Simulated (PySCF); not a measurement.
A series of related molecules.

All values: CAM-B3LYP/def2-SVPD (PySCF) at GFN2-xTB geometries, gas phase, one conformer each. Core orbitals are frozen in the response; Δα² is half the sum of the squared differences of the principal polarisabilities.

(1) Rank by dipole moment, lowest first.
A. `[CH:1]#[C:2][SiH2:3][C:4](=[CH2:5])[CH:6]=[O:7]` with C2–Si3–C4–C5 0°, Si3–C4–C6–O7 0°
B. `[CH2:1]=[C:2]([CH:3]=[O:4])[SiH2:5][NH2:6]` with C1–C2–C3–O4 -173°, C1–C2–Si5–N6 -3°, C2–Si5–N6–H 170° and -55°
C. `[CH2:1]=[C:2]([SiH3:3])[CH:4]=[O:5]` with C1–C2–C4–O5 180°
D. `[CH2:1]=[C:2]([CH:3]=[O:4])[SiH2:5][F:6]` with C1–C2–C3–O4 180°, C1–C2–Si5–F6 0°
E. `[CH2:1]=[C:2]([CH:3]=[O:4])[SiH2:5][SH:6]` with C1–C2–C3–O4 180°, C1–C2–Si5–S6 0°, C2–Si5–S6–H 180°
F. `[CH2:1]=[C:2]([CH:3]=[O:4])[SiH2:5][CH2:6][F:7]` with C1–C2–C3–O4 180°, C1–C2–Si5–C6 -120°, C2–Si5–C6–F7 166°

(2) Rank by mean static polarisability, highest first.
A. `C=C(C=O)[SiH2]N`
B. `C=C(C=O)[SiH2]S[SiH3]`
C. `[SiH2](C(=C)C=O)CF`
D. `C#C[SiH2]C(=C)C=O`
E. `C=C([SiH3])C=O`
F. `C=C(C=O)[SiH2]F`

(3) Rank by polarisability anisotropy Δα, lowest first.
A. `[CH2:1]=[C:2]([CH:3]=[O:4])[SiH2:5][S:6][CH3:7]` with C1–C2–C3–O4 176°, C1–C2–Si5–S6 -103°, C2–Si5–S6–C7 -86°
B. `[CH2:1]=[C:2]([CH:3]=[O:4])[SiH2:5][SH:6]` with C1–C2–C3–O4 180°, C1–C2–Si5–S6 0°, C2–Si5–S6–H 180°
C. `[CH2:1]=[C:2]([CH:3]=[O:4])[SiH2:5][F:6]` with C1–C2–C3–O4 180°, C1–C2–Si5–F6 0°
D. `[CH:1]#[C:2][SiH2:3][C:4](=[CH2:5])[CH:6]=[O:7]` with C2–Si3–C4–C5 0°, Si3–C4–C6–O7 0°
E. `[CH2:1]=[C:2]([CH:3]=[O:4])[SiH2:5][NH2:6]` with C1–C2–C3–O4 -173°, C1–C2–Si5–N6 -3°, C2–Si5–N6–H 170° and -55°
F. `[CH2:1]=[C:2]([CH:3]=[O:4])[SiH2:5][S:6][SiH3:7]` with C1–C2–C3–O4 180°, C1–C2–Si5–S6 0°, C2–Si5–S6–Si7 180°

Results:

(1) E (2.05 D), D (2.55 D), C (3.16 D), A (3.35 D), B (3.57 D), F (4.18 D).

(2) B (16.71 Å³), D (12.67 Å³), C (11.64 Å³), A (10.85 Å³), E (9.91 Å³), F (9.50 Å³).

(3) C (4.31 Å³), E (4.53 Å³), B (5.23 Å³), A (5.89 Å³), D (6.61 Å³), F (7.48 Å³).

All values together:

| SMILES | change | formula | μ (D) | HOMO (eV) | LUMO (eV) | α (Å³) | Δα (Å³) | electrons | α per electron (Å³) |
| --- | --- | --- | --- | --- | --- | --- | --- | --- | --- |
| C=C([SiH3])C=O | parent | C3H6OSi | 3.16 | -9.21 | -0.94 | 9.91 | 4.45 | 46 | 0.215 |
| C=C(C=O)[SiH2]C(=O)O | H on Si replaced by COOH | C4H6O3Si | 2.95 | -9.17 | -1.09 | 12.50 | 5.16 | 68 | 0.184 |
| C=C(C=O)[SiH2]F | H on Si replaced by F | C3H5FOSi | 2.55 | -9.45 | -1.15 | 9.50 | 4.31 | 54 | 0.176 |
| C=C(C=O)[SiH2]S[SiH3] | H on Si replaced by SSiH3 | C3H8OSSi2 | 1.97 | -8.55 | -1.11 | 16.71 | 7.48 | 78 | 0.214 |
| C=C(C=O)[SiH2]S | H on Si replaced by SH | C3H6OSSi | 2.05 | -8.68 | -1.17 | 12.70 | 5.23 | 62 | 0.205 |
| C=C(C=O)[SiH2]N | H on Si replaced by NH2 | C3H7NOSi | 3.57 | -8.87 | -0.83 | 10.85 | 4.53 | 54 | 0.201 |
| C=C(C=O)[SiH2]CF | H on Si replaced by CH2F | C4H7FOSi | 4.18 | -9.40 | -1.15 | 11.64 | 4.47 | 62 | 0.188 |
| C#C[SiH2]C(=C)C=O | H on Si replaced by ethynyl | C5H6OSi | 3.35 | -9.21 | -0.97 | 12.67 | 6.61 | 58 | 0.218 |
| C=C(C=O)[SiH2]SC | H on Si replaced by SCH3 | C4H8OSSi | 2.67 | -7.99 | -1.07 | 14.70 | 5.89 | 70 | 0.210 |

Conformers: `[CH2:1]=[C:2]([SiH3:3])[CH:4]=[O:5]` with C1–C2–C4–O5 180°; `[CH2:1]=[C:2]([CH:3]=[O:4])[SiH2:5][C:6](=[O:7])[OH:8]` with C1–C2–C3–O4 176°, C1–C2–Si5–C6 128°, C2–Si5–C6–O7 -42°, Si5–C6–O8–H -176°; `[CH2:1]=[C:2]([CH:3]=[O:4])[SiH2:5][F:6]` with C1–C2–C3–O4 180°, C1–C2–Si5–F6 0°; `[CH2:1]=[C:2]([CH:3]=[O:4])[SiH2:5][S:6][SiH3:7]` with C1–C2–C3–O4 180°, C1–C2–Si5–S6 0°, C2–Si5–S6–Si7 180°; `[CH2:1]=[C:2]([CH:3]=[O:4])[SiH2:5][SH:6]` with C1–C2–C3–O4 180°, C1–C2–Si5–S6 0°, C2–Si5–S6–H 180°; `[CH2:1]=[C:2]([CH:3]=[O:4])[SiH2:5][NH2:6]` with C1–C2–C3–O4 -173°, C1–C2–Si5–N6 -3°, C2–Si5–N6–H 170° and -55°; `[CH2:1]=[C:2]([CH:3]=[O:4])[SiH2:5][CH2:6][F:7]` with C1–C2–C3–O4 180°, C1–C2–Si5–C6 -120°, C2–Si5–C6–F7 166°; `[CH:1]#[C:2][SiH2:3][C:4](=[CH2:5])[CH:6]=[O:7]` with C2–Si3–C4–C5 0°, Si3–C4–C6–O7 0°; `[CH2:1]=[C:2]([CH:3]=[O:4])[SiH2:5][S:6][CH3:7]` with C1–C2–C3–O4 176°, C1–C2–Si5–S6 -103°, C2–Si5–S6–C7 -86°.

Q: Give the shifts from the parent, `C=C([SiH3])C=O`.

A: 
```csv
SMILES,change in μ (D),change in HOMO (eV),change in LUMO (eV),change in mean α (Å³)
C=C(C=O)[SiH2]C(=O)O,-0.21,+0.04,-0.15,+2.59
C=C(C=O)[SiH2]F,-0.61,-0.24,-0.21,-0.41
C=C(C=O)[SiH2]S[SiH3],-1.19,+0.66,-0.17,+6.80
C=C(C=O)[SiH2]S,-1.11,+0.53,-0.23,+2.79
C=C(C=O)[SiH2]N,+0.41,+0.34,+0.11,+0.94
C=C(C=O)[SiH2]CF,+1.02,-0.19,-0.21,+1.73
C#C[SiH2]C(=C)C=O,+0.19,0.00,-0.03,+2.76
C=C(C=O)[SiH2]SC,-0.49,+1.22,-0.13,+4.79
```

Q: How closely does the mean polarisability follow the number of electrons in this set?

A: The correlation coefficient is 0.92; α per electron runs from 0.176 to 0.218 Å³.

Cost: 9 timed runs behind this (TDDFT CAM-B3LYP/def2-SVPD; inputs of 11 to 15 atoms) took 19 s to 2.9 min of wall time each (median 52 s), on one thread of various Arm Neoverse and Intel Xeon processors. The hosts were shared with other jobs, which can slow a run.
